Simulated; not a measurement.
Input (B97M-V/def2-TZVPD):

Input:
```yaml
crystal:
  periodic: [false, false, false]
  atoms:
    - {symbol: C, position_ang: [-2.24537479, -0.28229455, -0.06670439]}
    - {symbol: C, position_ang: [-0.84159403, 0.30426486, -0.17731920]}
    - {symbol: C, position_ang: [0.23144790, -0.68874790, 0.27351304]}
    - {symbol: C, position_ang: [1.64882144, -0.16850467, 0.18856934]}
    - {symbol: O, position_ang: [2.02266139, 0.88917810, -0.17573353]}
    - {symbol: H, position_ang: [-2.35147988, -1.17592764, -0.68623855]}
    - {symbol: H, position_ang: [-2.99763569, 0.43824060, -0.39181775]}
    - {symbol: H, position_ang: [-2.47751220, -0.56323303, 0.96326976]}
    - {symbol: H, position_ang: [-0.76227173, 1.21106156, 0.42611393]}
    - {symbol: H, position_ang: [-0.63746387, 0.60431956, -1.20736865]}
    - {symbol: H, position_ang: [0.08048568, -1.00596509, 1.31018148]}
    - {symbol: H, position_ang: [0.20478343, -1.61022723, -0.31662476]}
basis:
  gaussian:
    orbitals: def2-TZVPD
hamiltonian:
  xc: {name: B97M-V}
magnetization: {spin_polarized: true, initial_magnetization: 1}
output: {forces: true}
```

Output:

```
Functional definition: B97M-V
integrals: 0.17 GiB planned
1237 factors; their error is unknown
mean field: 1.92 GiB planned
mean field evaluation 1: about -6298.9637 eV, gradient 4.9e1 eV
mean field evaluation 2: about -6285.6169 eV, gradient 7.1e1 eV
mean field evaluation 4: about -6309.4927 eV, gradient 7.6e0 eV
mean field evaluation 8: about -6309.6689 eV, gradient 5.5e-1 eV
mean field evaluation 16: about -6309.6698 eV, gradient 2.5e-4 eV
mean field -6309.66981377 eV, -231.8760888082 hartree, gradient 2.1e-5 eV, S^2 0.753384; 0 other end points of the search recorded, 0 dependent functions left out
the calculation of the forces begins
reference -6309.66989602 eV, -231.8760918307 hartree; 20, 19 occupied and 231, 232 virtual orbitals, 1237 factors
Total energy: -6309.66989602 eV, -231.8760918307 hartree
Atom 0 at    -2.245375    -0.282295    -0.066704 Å, force     0.164893     0.050254    -0.006068 eV/Å
Atom 1 at    -0.841594     0.304265    -0.177319 Å, force    -0.035409    -0.117952     0.041107 eV/Å
Atom 2 at     0.231448    -0.688748     0.273513 Å, force     0.016739     0.149779    -0.054355 eV/Å
Atom 3 at     1.648821    -0.168505     0.188569 Å, force    -0.163064     0.114193    -0.054875 eV/Å
Atom 4 at     2.022661     0.889178    -0.175734 Å, force    -0.126123    -0.214912     0.070190 eV/Å
Atom 5 at    -2.351480    -1.175928    -0.686239 Å, force     0.014577     0.112740     0.083535 eV/Å
Atom 6 at    -2.997636     0.438241    -0.391818 Å, force     0.095573    -0.103198     0.045634 eV/Å
Atom 7 at    -2.477512    -0.563233     0.963270 Å, force     0.031183     0.032011    -0.133805 eV/Å
Atom 8 at    -0.762272     1.211062     0.426114 Å, force     0.004008    -0.094634    -0.070135 eV/Å
Atom 9 at    -0.637464     0.604320    -1.207369 Å, force    -0.010099    -0.026054     0.114498 eV/Å
Atom 10 at     0.080486    -1.005965     1.310181 Å, force     0.011435     0.012067    -0.116988 eV/Å
Atom 11 at     0.204783    -1.610227    -0.316625 Å, force    -0.003712     0.085705     0.081262 eV/Å
Dipole moment:    -0.500953    -0.244704     0.052617 e Å
```

It need not be the lowest isomer of its formula.
